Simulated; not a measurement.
C4H8Ge can be A, `C=[C]1[CH2][GeH]1[CH3]`, or B, `C=[CH][GeH]1[CH2][CH2]1`.

Gas-phase electronic energies from the program, PBE0-D4/def2-TZVP geometries. CCSD(T)/CBS is the MP2 limit (def2-TZVPP, def2-QZVPP) plus CCSD(T) − MP2 in def2-TZVPP, frozen cores. Functionals use def2-TZVPP. B3LYP here is the variant with VWN-RPA as its local correlation; programs differ in this. For Ge outer-core shells are correlated without core-valence functions, which leaves a few kJ/mol of doubt a bond. Scalar relativity is left out up to krypton. Each species was taken in one conformer, which may not be the lowest.

A:

```xyz
13

C    -2.306   -0.414    0.228
C    -1.110   -0.102   -0.233
C    -0.470    1.059   -0.930
Ge    0.748   -0.431   -0.523
C     2.011   -0.253    0.944
H    -3.148    0.270    0.129
H    -2.498   -1.362    0.720
H    -0.753    1.228   -1.967
H    -0.373    1.985   -0.364
H     1.156   -1.336   -1.687
H     2.185   -1.220    1.416
H     1.597    0.432    1.684
H     2.961    0.142    0.583
```

B:

```xyz
13

C     1.1211   -0.2477   -1.9459
C     1.5667   -0.1719   -0.6973
Ge    0.4369   -0.3471    0.8502
C    -1.4869   -0.3584    0.6001
C    -0.9639    0.9725    1.1378
H     0.0800   -0.4539   -2.1759
H     1.7820   -0.1061   -2.7963
H     2.6225    0.0236   -0.5249
H     1.0194   -1.0417    2.0768
H    -2.0823   -0.9611    1.2773
H    -1.8739   -0.3590   -0.4137
H    -1.2329    1.2343    2.1553
H    -0.9887    1.8164    0.4564
```

Task: Which is lower in electronic energy at CCSD(T)/CBS, and by how much? (Best estimate.)

Result: the program gave: B, by 3.1 kcal/mol.

Task: Give E(B) − E(A) in kcal/mol with PBE0-D4, MP2/def2-TZVPP, CCSD/def2-TZVPP, B2PLYP, PBE-D4, B3LYP-D4, ωB97M-V. (Estimate.)

Result: Computed: PBE0-D4 -1.7, MP2/def2-TZVPP -2.7, CCSD/def2-TZVPP -3.0, B2PLYP -2.1, PBE-D4 -1.2, B3LYP-D4 -1.8, ωB97M-V -2.4. None reverses the order clearly.

Largest T1 diagnostic: 0.011.

Wall-clock times of runs on species here (13 atoms): PBE-D4/def2-TZVPP single point (2 runs), 2.2 to 2.6 s each; PBE0-D4/def2-TZVPP single point (2 runs), 2.3 to 4.7 s each; B3LYP-D4/def2-TZVPP single point (2 runs), 2.9 to 5 s each; wB97M-V/def2-TZVPP single point (2 runs), 4.7 to 9.5 s each; CCSD(T)/def2-TZVPP single point (2 runs), 6 to 11 s each; PBE0-D4/def2-TZVP relaxation (2 runs), 22 to 25 s each. They ran on one NVIDIA H100 GPU, with 2 threads of AMD EPYC 7R13. The hosts and some GPUs were shared, and the program was a development build.
